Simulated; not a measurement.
All-electron atom: Rh+ in [Kr] 4d7 5p1 (not the ground configuration).

Method: Dirac Kohn-Sham, exchange-only PBE, spin-unpolarised, spherical densities, point nucleus; open shells are shared between the two j in proportion to 2j + 1; computed with a radial shooting solver on a logarithmic mesh with Libxc functionals.

Energy parts (hartree):
part                    energy
total              -4782.15739
kinetic             4987.87646
electron-nucleus  -11560.99031
Hartree             1926.99809
exchange            -136.04163

Orbitals (lengths in bohr, moments of r in powers of bohr; <r^-3> diverges for s and p1/2; r(max) is where P^2 peaks; r(90%) holds 90 % of the orbital's charge):
[
 {"orbital": "1s1/2", "occ.": "2", "eigenvalue (hartree)": "-846.7009", "r(90%)": "0.0585", "<r^-3>": "-", "r(max)": "0.02117", "<r^2>": "0.001438", "small-component weight": "2.71e-02"},
 {"orbital": "2s1/2", "occ.": "2", "eigenvalue (hartree)": "-123.1082", "r(90%)": "0.219", "<r^-3>": "-", "r(max)": "0.1199", "<r^2>": "0.02368", "small-component weight": "5.62e-03"},
 {"orbital": "2p1/2", "occ.": "2", "eigenvalue (hartree)": "-114.0179", "r(90%)": "0.197", "<r^-3>": "-", "r(max)": "0.09293", "<r^2>": "0.01777", "small-component weight": "5.63e-03"},
 {"orbital": "2p3/2", "occ.": "4", "eigenvalue (hartree)": "-108.7024", "r(90%)": "0.204", "<r^-3>": "3021", "r(max)": "0.09701", "<r^2>": "0.01911", "small-component weight": "5.42e-03"},
 {"orbital": "3s1/2", "occ.": "2", "eigenvalue (hartree)": "-22.36114", "r(90%)": "0.576", "<r^-3>": "-", "r(max)": "0.3516", "<r^2>": "0.1747", "small-component weight": "1.55e-03"},
 {"orbital": "3p1/2", "occ.": "2", "eigenvalue (hartree)": "-18.80465", "r(90%)": "0.578", "<r^-3>": "-", "r(max)": "0.3382", "<r^2>": "0.1708", "small-component weight": "1.50e-03"},
 {"orbital": "3p3/2", "occ.": "4", "eigenvalue (hartree)": "-17.89031", "r(90%)": "0.594", "<r^-3>": "527.7", "r(max)": "0.3479", "<r^2>": "0.1803", "small-component weight": "1.44e-03"},
 {"orbital": "3d3/2", "occ.": "4", "eigenvalue (hartree)": "-11.59418", "r(90%)": "0.585", "<r^-3>": "79.64", "r(max)": "0.2897", "<r^2>": "0.1623", "small-component weight": "1.33e-03"},
 {"orbital": "3d5/2", "occ.": "6", "eigenvalue (hartree)": "-11.41382", "r(90%)": "0.590", "<r^-3>": "75.36", "r(max)": "0.2925", "<r^2>": "0.1653", "small-component weight": "1.31e-03"},
 {"orbital": "4s1/2", "occ.": "2", "eigenvalue (hartree)": "-3.47166", "r(90%)": "1.42", "<r^-3>": "-", "r(max)": "0.8809", "<r^2>": "1.082", "small-component weight": "3.80e-04"},
 {"orbital": "4p1/2", "occ.": "2", "eigenvalue (hartree)": "-2.38810", "r(90%)": "1.56", "<r^-3>": "-", "r(max)": "0.9263", "<r^2>": "1.274", "small-component weight": "3.27e-04"},
 {"orbital": "4p3/2", "occ.": "4", "eigenvalue (hartree)": "-2.24288", "r(90%)": "1.61", "<r^-3>": "83.82", "r(max)": "0.9508", "<r^2>": "1.349", "small-component weight": "3.12e-04"},
 {"orbital": "4d3/2", "occ.": "2.8", "eigenvalue (hartree)": "-0.63349", "r(90%)": "2.33", "<r^-3>": "7.282", "r(max)": "1.125", "<r^2>": "2.598", "small-component weight": "1.81e-04"},
 {"orbital": "4d5/2", "occ.": "4.2", "eigenvalue (hartree)": "-0.61749", "r(90%)": "2.37", "<r^-3>": "6.810", "r(max)": "1.136", "<r^2>": "2.666", "small-component weight": "1.77e-04"},
 {"orbital": "5s1/2", "occ.": "0", "eigenvalue (hartree)": "-0.45416", "r(90%)": "4.21", "<r^-3>": "-", "r(max)": "2.437", "<r^2>": "9.258", "small-component weight": "4.90e-05"},
 {"orbital": "5p1/2", "occ.": "0.333333", "eigenvalue (hartree)": "-0.27667", "r(90%)": "5.42", "<r^-3>": "-", "r(max)": "2.999", "<r^2>": "14.94", "small-component weight": "2.99e-05"},
 {"orbital": "5p3/2", "occ.": "0.666667", "eigenvalue (hartree)": "-0.26683", "r(90%)": "5.58", "<r^-3>": "5.673", "r(max)": "3.093", "<r^2>": "15.81", "small-component weight": "2.83e-05"},
 {"orbital": "5d3/2", "occ.": "0", "eigenvalue (hartree)": "-0.10180", "r(90%)": "9.89", "<r^-3>": "0.2556", "r(max)": "5.823", "<r^2>": "50.66", "small-component weight": "9.56e-06"},
 {"orbital": "5d5/2", "occ.": "0", "eigenvalue (hartree)": "-0.10123", "r(90%)": "9.94", "<r^-3>": "0.2461", "r(max)": "5.860", "<r^2>": "51.19", "small-component weight": "9.57e-06"}
]

The highest occupied level is 5p3/2 at -7.261 eV. The configuration is held as typed, so some empty levels lie below it. The density falls to 0.001 e/bohr^3 at r = 4.38 bohr. Summed over all electrons, <r^2> = 47.32 bohr^2, which gives a Langevin (diamagnetic) susceptibility term of -37.5 x 10^-6 cm^3/mol.

Time and hardware: the run behind this needed 0.15 s of wall time on one thread (processor not recorded).
